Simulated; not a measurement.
Reactions of `FC[S][GaH2]`.

Program: an electronic-structure code. Geometries: PBE0-D4/def2-TZVP. ΔE: electronic, gas phase. CCSD(T)/CBS adds triple-zeta CCSD(T) − MP2 to the extrapolated MP2 energy (def2 sets, frozen cores). This one scheme is used for every species. Functionals use def2-TZVPP. For As, Ga outer-core shells are correlated without core-valence functions, which leaves a few kJ/mol of doubt a bond. Scalar relativity is left out up to krypton. Each species was taken in one conformer, which may not be the lowest. Close contacts that the SMILES don't draw, and that count in the energies: S···Ga 2.77 Å in `[F][GaH][CH2]S`.

| reaction | MP2/CBS(def2) (kJ/mol) | ωB97X-V (kJ/mol) | CCSD(T)/CBS(def2) (kJ/mol) |
| --- | --- | --- | --- |
| `FC[S][GaH2]` → `[F][GaH][CH2]S` | -90 | -72 | -82 |
| `FC[S][GaH2]` → `[CH3][Ga]([F])[SH]` | -249 | -225 | -238 |
| `FC[S][GaH2]` + `N[AsH2]` → `N[AsH][GaH2]` + `FCS` | 51 | 51 | 50 |
| `FC[S][GaH2]` + `FC([SiH3])B[SiH3]` → `F[CH]([GaH2])B[SiH3]` + `FCS[SiH3]` | 1 | 18 | 7 |
| `FC[S][GaH2]` + `[NH2][Ga]([F])[F]` → `[F][Ga]([F])[NH][GaH2]` + `FCS` | 34 | 35 | 33 |
| `FC[S][GaH2]` + CH₄ → `CC[S][GaH2]` + H–F | -56 | -29 | -46 |

Largest T1 diagnostic: 0.014, for `[F][Ga]([F])[NH][GaH2]`.

Wall-clock times of runs on species here (2 to 13 atoms): PBE0-D4/def2-TZVPP single point (14 runs), 0.15 to 5.5 s each; PBE0-D4/def2-TZVP vibrational analysis (13 runs), 1.2 s to 4 min each. They ran on 2 to 4 threads of various Arm Neoverse and Intel Xeon processors (where recorded). Some hosts were shared with other jobs. The program was a development build.
